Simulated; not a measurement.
Values are calculated unless marked as measured or tabulated.
Species: At3+. Configuration: [Hg] 6p2 (the NIST ground configuration). Code: a radial shooting solver on a logarithmic mesh with Libxc functionals. Model: Dirac Kohn-Sham, PBEsol, spin-unpolarised, spherical densities, point nucleus; open shells are shared between the two j in proportion to 2j + 1.

Unscreened Slater integrals over Kohn-Sham orbitals (cm^-1). Large and small components are both included. Empty in this configuration: 7s1/2.

integral,value
"F0(6p3/2,6p3/2)",85386
"F2(6p3/2,6p3/2)",47075
"F0(6p3/2,6p1/2)",89288
"G2(6p3/2,6p1/2)",47488
"F0(6p3/2,6s1/2)",93738
"G1(6p3/2,6s1/2)",56766
"F0(6p3/2,5d5/2)",103940
"F2(6p3/2,5d5/2)",34299
"G1(6p3/2,5d5/2)",11685
"G3(6p3/2,5d5/2)",10639
"F0(6p3/2,7s1/2)",58922
"G1(6p3/2,7s1/2)",8193.3
"F0(6p1/2,6p1/2)",94080
"F0(6p1/2,6s1/2)",99675
"G1(6p1/2,6s1/2)",67872
"F0(6p1/2,5d5/2)",112980
"G3(6p1/2,5d5/2)",15386
"F0(6p1/2,7s1/2)",59969
"G1(6p1/2,7s1/2)",5955.3
"F0(6s1/2,6s1/2)",106820
"F0(6s1/2,5d5/2)",125200
"G2(6s1/2,5d5/2)",25777
"F0(6s1/2,7s1/2)",61203
"G0(6s1/2,7s1/2)",3572.9
"F0(5d5/2,5d5/2)",175000
"F2(5d5/2,5d5/2)",92291
"F4(5d5/2,5d5/2)",62154
"F0(5d5/2,7s1/2)",64737
"G2(5d5/2,7s1/2)",3671.6
"F0(7s1/2,7s1/2)",49887

Cost: the calculation behind this needed 0.19 s of wall time on one thread (processor not recorded).
